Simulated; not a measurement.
Reactions of F$_{2}$H$_{3}$O$_{3}$Ta (`[OH][Ta]([OH])([OH])([F])[F]`).

Gas-phase electronic energies from the program, PBE0-D4/def2-TZVP geometries. CCSD(T)/CBS adds triple-zeta CCSD(T) − MP2 to the extrapolated MP2 energy (def2 sets, frozen cores). This one scheme is used for every species. DFT in def2-TZVPP. def2 core potentials past Kr. For Sc, Ta outer-core shells are correlated without core-valence functions, which leaves a few kJ/mol of doubt a bond. Scalar relativity is left out up to krypton. One conformer a species, not always the lowest.

```tsv
reaction	CCSD(T)/CBS(def2) (eV)
`[OH][Ta]([OH])([OH])([F])[F]` + `CO[SiH](F)OC` → `C[O][Ta]([OH])([OH])([F])[F]` + `CO[SiH](O)F`	-0.21
`[OH][Ta]([OH])([OH])([F])[F]` + `OC(O)(F)O[SiH3]` → `[OH][Ta]([OH])([F])([F])[F]` + `OC(O)(O)O[SiH3]`	-0.28
`[OH][Ta]([OH])([OH])([F])[F]` + `[F][Sc]([Cl])[Cl]` → `[OH][Ta]([OH])([F])([F])[F]` + `[OH][Sc]([Cl])[Cl]`	0.12
`[OH][Ta]([OH])([OH])([F])[F]` + H₂O → `[OH][Ta]([OH])([OH])([OH])[F]` + H–F	?
```

Task: Fill in the missing values. (Estimate.)

Result: the program gave: `[OH][Ta]([OH])([OH])([F])[F]` + H₂O → `[OH][Ta]([OH])([OH])([OH])[F]` + H–F: +0.46 eV.

Largest T1 diagnostic: 0.018, for `[OH][Ta]([OH])([F])([F])[F]`.

Wall-clock times of runs on species here: PBE0-D4/def2-TZVP vibrational analysis (7 runs), 0.8 s to 2.7 min each. They ran on 2 to 4 threads of Arm Neoverse V2 (where recorded). Some shared hosts; development build.
